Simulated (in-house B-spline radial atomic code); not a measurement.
Radial electron density of Fr III (Fr2+), [Xe] 4f14 5d10 6s2 (6p1/2)2 (6p3/2)3. Method: Dirac-Hartree-Fock, average of the jj configuration, Fermi nucleus of rms radius 5.6951 fm. Calculated with a B-spline radial code for spherical atoms.

Columns: r (bohr), 4πr²n(r) (electrons per bohr), bar.

```
0.000358    3.797 #
0.000447     5.32 #
0.000559    7.422 ##
0.000697    10.24 ###
0.000871    14.07 ####
 0.00109    19.21 #####
 0.00136    25.85 #######
 0.00169    34.18 #########
 0.00212    45.06 ############
 0.00264     57.8 ###############
  0.0033    72.77 ###################
 0.00412    88.97 ########################
 0.00514      105 ############################
 0.00642      119 ################################
 0.00801    128.3 ##################################
    0.01    131.1 ###################################
  0.0125    127.2 ##################################
  0.0156    119.7 ################################
  0.0195    115.4 ###############################
  0.0243    121.1 ################################
  0.0303    138.4 #####################################
  0.0379    158.8 ##########################################
  0.0473    165.8 ############################################
   0.059    152.6 #########################################
  0.0737    134.8 ####################################
   0.092    137.1 ####################################
   0.115    155.6 #########################################
   0.143      153 #########################################
   0.179    117.5 ###############################
   0.224    93.72 #########################
   0.279    105.1 ############################
   0.349    108.2 #############################
   0.435    77.28 #####################
   0.543    44.96 ############
   0.678    33.67 #########
   0.847    28.49 ########
    1.06    19.04 #####
    1.32    11.09 ###
    1.65     7.12 ##
    2.06      4.7 #
    2.57    2.444 #
    3.21   0.8582 
       4   0.1894 
       5  0.02275 
    6.24 0.001346 
    7.79 3.226e-05
```

On this grid the curve has 4 maxima, near 0.01, 0.0473, 0.115, 0.349 bohr.

The 6p3/2 radial function P(r) = rR(r), positive near the nucleus, with its small component Q(r) (sign convention: Q ≈ (P' + κP/r)/2c):

```
r (bohr)          P           Q
 0.00109  0.0009758  -0.0001596
 0.00169   0.002183  -0.0003577
 0.00264   0.004875  -0.0008015
 0.00412    0.01061   -0.001754
 0.00642    0.02218   -0.003702
    0.01    0.04362   -0.007408
  0.0156    0.07787    -0.01369
  0.0243     0.1171    -0.02213
  0.0379     0.1261    -0.02873
   0.059    0.04334    -0.02442
   0.092    -0.1254   -0.003817
   0.143    -0.1552     0.01591
   0.224     0.1332    0.007607
   0.349     0.2153    -0.01054
   0.543    -0.2551   -0.003758
   0.847    -0.2993    0.007119
    1.32     0.4296    0.002225
    2.06     0.7835   -0.003132
    3.21     0.4233   -0.002173
       5    0.07762  -0.0004138
    7.79   0.003129  -1.682e-05
```

Run time: the run behind this took 1.3 s (wall time) on one thread (processor not recorded).
